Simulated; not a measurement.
Reaction (ligand exchange at the Si–N bond): `BN([SiH3])[SiH2]Cl` + `BNC` → `BN(C)[SiH2]Cl` + `BN[SiH3]`

Program: an electronic-structure code. Geometries: PBE0-D4/def2-TZVP. ΔE: electronic, gas phase. CBS: MP2 limit from def2 TZ/QZ plus the TZ coupled-cluster correction, frozen cores. DFT in def2-TZVPP. B3LYP here is the variant with VWN-RPA as its local correlation; programs differ in this. HSE06 is defined as in plane-wave codes. One conformer a species, not always the lowest.

| level | ΔE (kcal/mol) | difference from CCSD(T)/CBS |
| --- | --- | --- |
| r2SCAN-D4 | 1.2 | 0.1 |
| B97M-V | 0.9 | -0.2 |
| PBE0-D4 | 1.4 | 0.3 |
| B3LYP-D4 | 1.3 | 0.2 |
| HSE06-D4 | 1.4 | 0.3 |
| B2PLYP | 0.8 | -0.3 |
| PBE | 0.9 | -0.2 |
| BLYP | 0.5 | -0.6 |
| BHLYP | 0.8 | -0.3 |
| CAM-B3LYP | 0.6 | -0.5 |
| HF/def2-SVP | 1.4 | 0.3 |
| CCSD/def2-SVP | 1.6 | 0.5 |
| HF/def2-TZVPP | 0.9 | -0.2 |
| SCS-MP2/def2-TZVPP | 0.9 | -0.2 |
| MP2/CBS(def2) | 1.0 | -0.1 |
| CCSD/CBS(def2) | 1.1 | 0.0 |
| CCSD(T)/CBS | 1.1 | 0 |

Largest T1 diagnostic among the species: 0.012.

Leaving LDA and LC-ωPBE aside and taking each functional with its dispersion term where it has one, the values, not all of them listed here, spread over 0.8 kcal/mol, from B2PLYP to BHLYP-D4.

CCSD(T)/CBS has its own doubt, a few kJ/mol and more with outer-core shells, so smaller differences from it don't rank the levels.

Wall times of runs on species here (9 to 12 atoms): LC-wPBE/def2-TZVPP single point (4 runs), 0.85 to 3.2 s each; CCSD(T)/def2-SVP single point (4 runs), 0.6 to 4.8 s each; B97M-V/def2-TZVPP single point (4 runs), 2.5 to 10 s each; PBE0-D4/def2-TZVP vibrational analysis (4 runs), 28 s to 3.1 min each. They ran on 4 threads of Arm Neoverse V2 or Intel Xeon Platinum 8259CL. The hosts were shared, so the times are rough. The program was a development build.
